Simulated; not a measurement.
Results of a calculation; reference values are marked as such.
Am II, configuration [Rn] 5f7 7p1 (not the ground configuration). Level of theory: scalar-relativistic Kohn-Sham, PBEsol, spin-polarised, spherical densities, finite nucleus; open shells are filled with parallel spins first (spin-orbit coupling, left out, can overturn this in heavy ions); Fermi nuclear charge, rms radius 5.9048 fm (a radial shooting solver on a logarithmic mesh with Libxc functionals).

Local quantities along the radius. ELF = 1/(1 + alpha^2) is the electron localisation function; alpha = (tau - tau_W)/tau_unif compares the Pauli kinetic energy density with that of the uniform gas (summed over spins). tau is taken from the large components.

r (bohr)     ELF    alpha
0.0007345  1.000  0.01800
0.00102    1.000  0.02078
0.001404   0.999  0.02491
0.001949   0.999  0.03165
0.002706   0.998  0.04320
0.003756   0.996  0.06477
0.005215   0.988   0.1096
0.007239   0.956   0.2143
0.009969   0.819   0.4696
0.01384    0.486    1.028
0.01921    0.338    1.400
0.02667    0.544   0.9160
0.03702    0.742   0.5904
0.05139    0.612   0.7969
0.07077    0.351    1.361
0.09825    0.591   0.8318
0.1364     0.661   0.7166
0.1893     0.311    1.487
0.2628     0.641   0.7488
0.3648     0.625   0.7751
0.5024     0.306    1.507
0.6975     0.639   0.7521
0.9682     0.480    1.042
1.344      0.490    1.020
1.866      0.565   0.8777
2.57       0.209    1.946
3.567      0.041    4.837
4.952      0.312    1.486
6.874      0.266    1.663
9.542      0.029    5.778
13.25      0.000    60.53

On this mesh the ELF has minima near r = 0.019, 0.071, 0.19, 0.50, 1.1, 3.6 bohr, which separate the shells, and maxima near 0.037 (0.74), 0.12 (0.70), 0.31 (0.72), 0.70 (0.64), 1.6 (0.57), 5.9 (0.37).

Timing: the run behind this needed 0.47 s of wall time on one thread of Arm Neoverse N1. The host was shared with other jobs, which can slow a run.
